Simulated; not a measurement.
Values are calculated unless marked as measured or tabulated.
Neutral selenium, configuration [Ar] 3d10 4s2 4p4. Level of theory: Dirac Kohn-Sham, LDA (Slater exchange, Perdew-Wang correlation), spin-unpolarised, spherical densities, point nucleus; open shells fill j = l - 1/2 first (a radial shooting solver on a logarithmic mesh with Libxc functionals).

Radial electron density D(r) = 4 pi r^2 rho(r):

```
   r/bohr * D(r) (the largest magnitude, 48.7, reaches the edge; | marks zero)
 0.003741 |    *
 0.005111 |       *
 0.006927 |            *
 0.009463 |                   *
  0.01282 |                           *
  0.01752 |                                     *
  0.02394 |                                            *
  0.03244 |                                               *
  0.04432 |                                           *
  0.06054 |                                      *
  0.08205 |                                         *
   0.1121 |                                                   *
   0.1531 |                                                      *
   0.2075 |                                         *
   0.2835 |                             *
   0.3843 |                                 *
    0.525 |                                   *
   0.7172 |                      *
    0.972 |         *
    1.328 |    *
    1.814 |   *
    2.459 | *
    3.359 |*
    4.589 *
    6.219 *
    8.496 *
```

D(r) has 3 maxima, at r = 0.0309, 0.138, 0.469 bohr, and minima at 0.0645, 0.297 bohr, inside which lie 2.08, 11.00 electrons.

Timing: the calculation behind this needed 0.14 s (wall time) on one thread (processor not recorded).
